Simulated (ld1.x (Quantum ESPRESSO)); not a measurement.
**LDA (PZ) PAW dataset for francium (Fr), scalar-relativistic all-electron reference.**

```json
{
  "Element": "Fr (Z = 87)",
  "Generator": "ld1.x (Quantum ESPRESSO) 7.5",
  "Type": "PAW",
  "Functional": "LDA (PZ)",
  "Relativity": "scalar-relativistic",
  "Frozen core": "[Xe] 4f14 5d10",
  "Valence charge": "9",
  "Reference configuration": "6s2 6p6 6d0 7s1 7p0",
  "Partial waves": "6s (bound): rcut 2.30, rcutus 2.75 bohr; 7s (bound): rcut 2.30, rcutus 2.75 bohr; 6p (bound): rcut 2.95, rcutus 3.20 bohr; 7p (bound, empty): rcut 2.95, rcutus 3.20 bohr; 6d (bound, empty): rcut 3.95, rcutus 4.55 bohr; 6d channel at 2.3 Ry: rcut 3.95, rcutus 4.55 bohr",
  "Local potential": "all-electron potential smoothed inside 2.80 bohr (lloc = -1)",
  "Core correction": "Bessel-smoothed model core inside 1.25 bohr",
  "Augmentation charge": "PSQ, inside the norm-conserving radii"
}
```

All-electron outer shells of the reference configuration (LDA (PZ), scalar-relativistic, ld1.x):

```json
{"shell": "5p", "level (eV)": "-143.56", "outermost node (bohr)": "0.44", "outermost maximum (bohr)": "0.79"}
{"shell": "5d", "level (eV)": "-57.70", "outermost node (bohr)": "0.47", "outermost maximum (bohr)": "0.91"}
{"shell": "6s", "level (eV)": "-28.70", "outermost node (bohr)": "0.88", "outermost maximum (bohr)": "1.58"}
{"shell": "6p", "level (eV)": "-12.34", "outermost node (bohr)": "1.01", "outermost maximum (bohr)": "1.93"}
{"shell": "7s", "level (eV)": "-2.34", "outermost node (bohr)": "2.12", "outermost maximum (bohr)": "4.52"}
{"shell": "7p", "level (eV)": "-0.65", "outermost node (bohr)": "2.80", "outermost maximum (bohr)": "6.83"}
{"shell": "6d", "level (eV)": "-0.31", "outermost node (bohr)": "1.29", "outermost maximum (bohr)": "4.36"}
```

**Question.** Does the generator finish with these settings?

**Answer.** No. ld1.x (Quantum ESPRESSO) 7.5 stopped with "new_paw_hamiltonian: negative rho": the spherical valence density built from the smooth waves and the augmentation charge turned negative at some radius.

Run time: the calculation behind this lasted 0.19 s of wall time on one thread (processor not recorded).
